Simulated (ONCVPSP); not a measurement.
Pb (Z = 82): ONCV pseudisation with PBE, scalar-relativistic reference atom.

* Element: lead (Pb)
* Generator: ONCVPSP 4.0.1
* Type: optimised norm-conserving Vanderbilt (ONCV)
* Functional: PBE
* Relativity: scalar-relativistic
* Frozen core: [Kr] 4d10 4f14 5s2
* Valence charge: 20
* Reference configuration: 5p6 5d10 6s2 6p0.5 (charge +1.5)
* Partial waves: 6s: rc 1.75 bohr, ncon 4, nbas 8, qcut 4 1/bohr, 2 projectors, debl 3.2 Ha; 5p+6p: rc 1.65 bohr, ncon 4, nbas 8, qcut 6.9 1/bohr, 2 projectors; 5d: rc 2.05 bohr, ncon 4, nbas 9, qcut 6.3 1/bohr, 2 projectors, debl 0.9 Ha
* Local potential: polynomial inside 1.50 bohr (lpopt 5, dvloc0 0 Ha)
* Core correction: polynomial model core, fcfact 0.15

All-electron outer shells of the reference configuration (PBE, scalar-relativistic, ld1.x):

| shell | level (eV) | outermost node (bohr) | outermost maximum (bohr) |
| --- | --- | --- | --- |
| 5s | -156.25 | 0.45 | 0.79 |
| 4f | -145.00 | – | 0.35 |
| 5p | -97.93 | 0.49 | 0.88 |
| 5d | -33.21 | 0.52 | 1.07 |
| 6s | -23.23 | 1.01 | 1.93 |
| 6p | -13.42 | 1.18 | 2.47 |

Task: Does the generator finish with these settings?

Result: No. ONCVPSP 4.0.1 stopped with "ERROR pspot: first pseudo wave function has node, program will stop": the optimised pseudo-wave of the first projector has a node, so the radial equation cannot be inverted for a potential. It happened in the s channel.

Cost: the ONCVPSP run behind this lasted 0.2 s of wall time on one thread (processor not recorded).
